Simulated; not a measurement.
Cf37+, configuration [Kr] 4d10 4f14 5s1. All-electron calculation, scalar-relativistic Kohn-Sham, PBE, spin-unpolarised, spherical densities, point nucleus. Program: a radial shooting solver on a logarithmic mesh with Libxc functionals.

Normalised radial functions P(r) = r R(r), r in bohr:

r	3p	4s	4p
0.0007532	0.0173	0.3107	0.0093
0.0008561	0.0211	0.3352	0.0114
0.000973	0.0258	0.3610	0.0139
0.001106	0.0316	0.3879	0.0170
0.001257	0.0386	0.4157	0.0208
0.001429	0.0472	0.4443	0.0254
0.001624	0.0576	0.4732	0.0310
0.001845	0.0704	0.5021	0.0379
0.002097	0.0859	0.5302	0.0462
0.002384	0.1046	0.5570	0.0563
0.002709	0.1274	0.5814	0.0686
0.003079	0.1549	0.6024	0.0833
0.0035	0.1880	0.6187	0.1011
0.004009	0.2304	0.6290	0.1239
0.004557	0.2784	0.6302	0.1496
0.005179	0.3353	0.6211	0.1802
0.005886	0.4025	0.5995	0.2161
0.00669	0.4811	0.5630	0.2581
0.007604	0.5722	0.5094	0.3067
0.008642	0.6764	0.4365	0.3622
0.009822	0.7941	0.3426	0.4247
0.01116	0.9247	0.2271	0.4936
0.01269	1.0662	0.0902	0.5679
0.01442	1.2152	-0.0658	0.6453
0.01639	1.3661	-0.2363	0.7227
0.01863	1.5106	-0.4139	0.7951
0.02117	1.6375	-0.5879	0.8561
0.02406	1.7323	-0.7440	0.8972
0.02735	1.7775	-0.8648	0.9085
0.03108	1.7535	-0.9308	0.8788
0.03533	1.6400	-0.9226	0.7972
0.04015	1.4193	-0.8233	0.6544
0.04563	1.0791	-0.6236	0.4455
0.05186	0.6176	-0.3256	0.1727
0.05895	0.0476	0.0519	-0.1513
0.067	-0.6005	0.4709	-0.5012
0.07614	-1.2774	0.8743	-0.8377
0.08654	-1.9185	1.1911	-1.1102
0.09836	-2.4519	1.3472	-1.2630
0.1118	-2.8107	1.2821	-1.2451
0.1271	-2.9484	0.9676	-1.0243
0.1444	-2.8518	0.4229	-0.6002
0.1641	-2.5475	-0.2787	-0.0137
0.1865	-2.0979	-1.0198	0.6542
0.212	-1.5860	-1.6645	1.2953
0.2429	-1.0655	-2.1113	1.8229
0.2761	-0.6610	-2.2388	2.0873
0.3138	-0.3675	-2.0894	2.0953
0.3566	-0.1811	-1.7361	1.8763
0.4053	-0.0780	-1.2871	1.5069
0.4606	-0.0290	-0.8483	1.0837
0.5236	-0.0091	-0.4933	0.6937
0.595	-0.0024	-0.2503	0.3914
0.6763	-0.0005	-0.1092	0.1922
0.7686	-0.0001	-0.0403	0.0808
0.8736	0.0000	-0.0123	0.0285
0.9929	0.0000	-0.0030	0.0083
1.128	0.0000	-0.0006	0.0019
1.283	0.0000	-0.0001	0.0003
1.458	0.0000	0.0000	0.0000
1.657	0.0000	0.0000	0.0000

3p: eigenvalue -6548.5 eV, 1 radial node at r = 0.0595 bohr, <r> = 0.140 bohr, 90 % of the charge inside 0.209 bohr. 4s: eigenvalue -2928.0 eV, 3 radial nodes at r = 0.0137, 0.0580, 0.156 bohr, <r> = 0.286 bohr, 90 % of the charge inside 0.407 bohr. 4p: eigenvalue -2479.4 eV, 2 radial nodes at r = 0.0556, 0.165 bohr, <r> = 0.309 bohr, 90 % of the charge inside 0.444 bohr.

The calculation behind this took 0.13 s of wall time on one thread (processor not recorded).
